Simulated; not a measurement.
Rn28+, 58 electrons, occupied as [Kr] 4d10 4f12 (the NIST ground configuration). Calculated with a radial shooting solver on a logarithmic mesh with Libxc functionals: non-relativistic Kohn-Sham, TPSS, spin-polarised, spherical densities, point nucleus; open shells are filled with parallel spins first (spin-orbit coupling, left out, can overturn this in heavy ions); meta-GGA in the generalised Kohn-Sham scheme; relativity is left out, which matters for an element this heavy.

Normalised radial functions P(r) = r R(r), r in bohr:

```
   r/bohr * 4s down, o 4p down, + 4f up (the largest magnitude, 1.93, reaches the edge; | marks zero, & curves that meet)
0.0008425                             &*
0.0009499                             & *
 0.001071                             & *
 0.001208                             & *
 0.001373                             & *
 0.001547                             & *
 0.001745                             &  *
 0.001967                             &  *
 0.002236                             &  *
 0.002521                             &   *
 0.002842                             &   *
 0.003205                             &   *
 0.003642                             +o   *
 0.004107                             +o   *
  0.00463                             +o    *
 0.005221                             +o    *
 0.005934                             +o    *
  0.00669                             + o    *
 0.007543                             + o    *
 0.008505                             + o    *
 0.009589                             +  o   *
   0.0109                             +  o   *
  0.01229                             +   o *
  0.01385                             +    &
  0.01562                             +   * o
  0.01775                             +  *   o
  0.02002                             + *     o
  0.02257                             &        o
  0.02545                           * +        o
  0.02892                         *   +         o
  0.03261                      *      +          o
  0.03677                    *        +          o
  0.04146                   *         +          o
  0.04712                  *          |+       o
  0.05312                  *          |+      o
   0.0599                   *         | +  o
  0.06753                      *      | &
  0.07676                          *o |  +
  0.08654                       o     |*  +
  0.09758                   o         |    +*
     0.11               o             |      +   *
    0.124              o              |        +    *
    0.141              o              |           +   *
    0.159                o            |             +*
   0.1792                     o       |          *     +
   0.2021                           o |   *              +
   0.2297                         *   |      o              +
    0.259                *            |             o        +
    0.292         *                   |                    o  +
   0.3292    *                        |                       +o
   0.3741  *                          |                      +   o
   0.4218   *                         |                    +   o
   0.4756       *                     |                 +   o
   0.5363            *                |              + o
   0.6095                  *          |          +o
   0.6872                      *      |      o+
   0.7748                         *   |   o+
   0.8736                           * | o+
   0.9929                            *|o+
    1.119                             &+
    1.262                             &
```

4s down: eigenvalue -1608.3 eV, 3 radial nodes at r = 0.0224, 0.0840, 0.216 bohr, <r> = 0.392 bohr, 90 % of the charge inside 0.557 bohr. 4p down: eigenvalue -1494.3 eV, 2 radial nodes at r = 0.0718, 0.207 bohr, <r> = 0.392 bohr, 90 % of the charge inside 0.563 bohr. 4f up: eigenvalue -1002.1 eV, 0 radial nodes, <r> = 0.372 bohr, 90 % of the charge inside 0.570 bohr.

The run behind this took 0.25 s on one thread (processor not recorded).
